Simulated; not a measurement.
Mean bond length (Å) of eight compounds of closed-shell metals: PBE-D3(BJ) beside B3LYP-D3(BJ), computed with an electronic-structure code for isolated molecules in the bases named; differences from unrounded values. The eight are the first of their class met in an unordered collection, after screening for sound electronic states; none was chosen by its value. Each level has its own optimised geometry.

```tsv
molecule	basis	B3LYP-D3(BJ)	PBE-D3(BJ)	difference
Al(H)(Me)2(NH3) (C2H10AlN), SMILES N.[CH3][AlH][CH3] (of its parts, which are bonded in the computed structure), neutral, multiplicity 1	def2-SVP	1.336	1.344	0.008
Al(F)(Br)(Me) (CH3AlBrF), SMILES [CH3][Al]([F])[Br]	def2-SVP	1.527	1.535	0.008
Al(H)(F)2(AsH3) (AlAsF2H4), SMILES [AsH3].[F][AlH][F] (of its parts, which are bonded in the computed structure), neutral, multiplicity 1	def2-SVP	1.734	?	?
Al(OH)3(SH2) (AlH₅O₃S), SMILES S.[OH][Al]([OH])[OH] (of its parts, which are bonded in the computed structure), neutral, multiplicity 1	def2-SVP	1.483	1.495	0.012
Al(F)(NCO)(OH) (CHAlFNO2), SMILES O=C=[N][Al]([OH])[F]	def2-SVP	1.406	?	?
Mg(OMe)(SeH) (CH4MgOSe), SMILES C[O][Mg][SeH]	def2-SVP	1.484	?	?
Al(F)(Me)2(OH2) (C₂H₈AlFO), SMILES O.[CH3][Al]([CH3])[F] (of its parts, which are bonded in the computed structure), neutral, multiplicity 1	def2-SVP	1.354	1.363	0.009
Mg(Et)(SeH) (C₂H₆MgSe), SMILES C[CH2][Mg][SeH]	def2-SVP	1.456	1.463	0.007
```

Problem. What belongs in the gaps? (An estimate is asked for; the answer gives what the named calculation found.)

Solution. 
- Al(F)(NCO)(OH) (CHAlFNO2), SMILES O=C=[N][Al]([OH])[F], PBE-D3(BJ): 1.417
- Al(F)(NCO)(OH) (CHAlFNO2), SMILES O=C=[N][Al]([OH])[F], difference: 0.011
- Mg(OMe)(SeH) (CH4MgOSe), SMILES C[O][Mg][SeH], PBE-D3(BJ): 1.492
- Mg(OMe)(SeH) (CH4MgOSe), SMILES C[O][Mg][SeH], difference: 0.008
- Al(H)(F)2(AsH3) (AlAsF2H4), SMILES [AsH3].[F][AlH][F] (of its parts, which are bonded in the computed structure), neutral, multiplicity 1, PBE-D3(BJ): 1.742
- Al(H)(F)2(AsH3) (AlAsF2H4), SMILES [AsH3].[F][AlH][F] (of its parts, which are bonded in the computed structure), neutral, multiplicity 1, difference: 0.008

PBE-D3(BJ) lies below B3LYP-D3(BJ) in 0 and above it in 8 of the eight; the mean signed difference is 0.009 and the largest 0.012 Å.
